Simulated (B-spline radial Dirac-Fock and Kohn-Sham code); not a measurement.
Model: multi-electron Dirac-Fock with separately optimised hole states, Breit and Lamb-shift corrections added in first order. Program: a radial finite-basis atomic code. Correlation energy is missing from these numbers.

Question: An atom or ion in its tabulated ground configuration has these computed binding energies (the last is its least bound level). Which is it?

| level | binding energy (eV) |
| --- | --- |
| 1s | 170915.4 |
| 2s | 41513.0 |
| 2p1/2 | 40616.8 |
| 2p3/2 | 32951.1 |
| 3s | 16682.4 |
| 3p | 14993.7 |

Answer: Db⁹²⁺: Z = 105 with 13 electrons, [Ne] 3s2 3p1. The hydrogen-like estimate √(E/Ry) = 112.1 for the K level lies 7.1 above Z (screening lowers it, relativity raises it); the outermost level, at 14993.7 eV, fixes the charge.

Question: Identify the element and charge state from the binding energies below (tabulated ground configuration; the least bound level is included).

```
level  binding energy (eV)
   2s              17020.9
2p1/2              16365.8
2p3/2              14324.5
   3s               5349.5
   4s               2304.0
4p1/2               2173.4
   4d               1813.1
```

Answer: Tl³⁸⁺: Z = 81 with 43 electrons, [Kr] 4d7.

Question: An atom or ion in its tabulated ground configuration has these computed binding energies (the last is its least bound level). Which is it?

```
level  binding energy (eV)
    K              83116.3
   L1              16730.6
   L3              14289.4
   M3               4997.7
   M4               4564.6
   N1               2694.6
 N2,3               2489.4
```

Answer: Au⁴⁶⁺: Z = 79 with 33 electrons, [Ar] 3d10 4s2 4p3. The hydrogen-like estimate √(E/Ry) = 78.2 for the K level lies 0.8 below Z (screening lowers it, relativity raises it); the outermost level, at 2489.4 eV, fixes the charge.
